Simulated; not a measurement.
Fm II, 99 electrons, occupied as [Rn] 5f12 7s1.

Method: Dirac Kohn-Sham, AM05, spin-unpolarised, spherical densities, point nucleus; open shells fill j = l - 1/2 first; computed with a radial shooting solver on a logarithmic mesh with Libxc functionals.

Energy parts (hartree):
| part | energy |
|---|---|
| total | -34906.9368 |
| kinetic | 45261.8674 |
| electron-nucleus | -92462.0834 |
| Hartree | 12838.5656 |
| exchange-correlation | -545.2863 |

Orbitals (lengths in bohr, moments of r in powers of bohr; r(max) is where P^2 peaks; r(90%) holds 90 % of the orbital's charge):
orbital  occ.  eigenvalue (hartree)  r(90%)    r(max)       <r^4>  small-component weight
1s1/2       2             -5235.958  0.0224  0.006891   1.232e-07                1.56e-01
2s1/2       2             -1010.437  0.0788   0.04245  0.00001598                3.74e-02
2p1/2       2             -976.3719  0.0677   0.02951   8.905e-06                3.75e-02
2p3/2       4             -761.4062  0.0828   0.03956  0.00001970                3.05e-02
3s1/2       2             -261.7233   0.191    0.1206   0.0005685                1.30e-02
3p1/2       2             -246.3469   0.184    0.1110   0.0004751                1.29e-02
3p3/2       4             -195.7325   0.212    0.1308   0.0008447                1.08e-02
3d3/2       4             -172.4124   0.188   0.09983   0.0005225                1.07e-02
3d5/2       6             -162.7003   0.196    0.1049   0.0006118                1.03e-02
4s1/2       2             -69.88733   0.400    0.2673     0.01109                4.86e-03
4p1/2       2             -62.82025   0.400    0.2626     0.01107                4.76e-03
4p3/2       4             -49.07075   0.454    0.3001     0.01843                3.95e-03
4d3/2       4             -38.15618   0.456    0.2865     0.01840                3.73e-03
4d5/2       6             -35.71979   0.472    0.2969     0.02104                3.55e-03
4f5/2       6             -21.32248   0.464    0.2474     0.01956                3.21e-03
4f7/2       8             -20.64561   0.472    0.2518     0.02083                3.13e-03
5s1/2       2             -16.22075   0.799    0.5434      0.1803                1.70e-03
5p1/2       2             -13.31292   0.830    0.5546      0.2087                1.59e-03
5p3/2       4              -9.73568   0.947    0.6293      0.3537                1.28e-03
5d3/2       4              -5.54612    1.06    0.6659      0.5464                1.06e-03
5d5/2       6              -5.01895    1.10    0.6893      0.6383                9.93e-04
5f5/2       6              -0.46548    1.78    0.8188       5.355                5.20e-04
5f7/2       6              -0.39348    1.87    0.8368       6.836                4.89e-04
6s1/2       2              -2.44852    1.79     1.141       4.492                4.05e-04
6p1/2       2              -1.59061    2.03     1.238       7.404                3.22e-04
6p3/2       4              -1.04915    2.46     1.462       16.12                2.18e-04
6d3/2       0              -0.24308    4.61     2.130       194.0                6.94e-05
6d5/2       0              -0.22022    4.97     2.295       260.4                5.83e-05
7s1/2       1              -0.35039    5.07     3.014       282.4                4.77e-05
7p1/2       0              -0.21832    6.44     3.755       732.2                2.89e-05
7p3/2       0              -0.17683    7.53     4.475        1365                2.18e-05

The highest occupied level is 7s1/2 at -9.535 eV. For comparison, the ionisation energy in NIST's Atomic Spectra Database is 12.4 eV (semi-empirical). In exact Kohn-Sham theory the highest level is minus the ionisation energy, but local and semilocal functionals leave it too shallow, through self-interaction and a potential that decays too fast; potentials with the right tail come closer. The density falls to 0.001 e/bohr^3 at r = 4.35 bohr. Summed over all electrons, <r^2> = 67.08 bohr^2, which gives a Langevin (diamagnetic) susceptibility term of -53.1 x 10^-6 cm^3/mol.

Beside tabulated values, note that spin-unpolarised runs miss the spin-polarisation part of the exchange energy of open shells.

Timing: the calculation behind this took 0.24 s of wall time on one thread (processor not recorded).
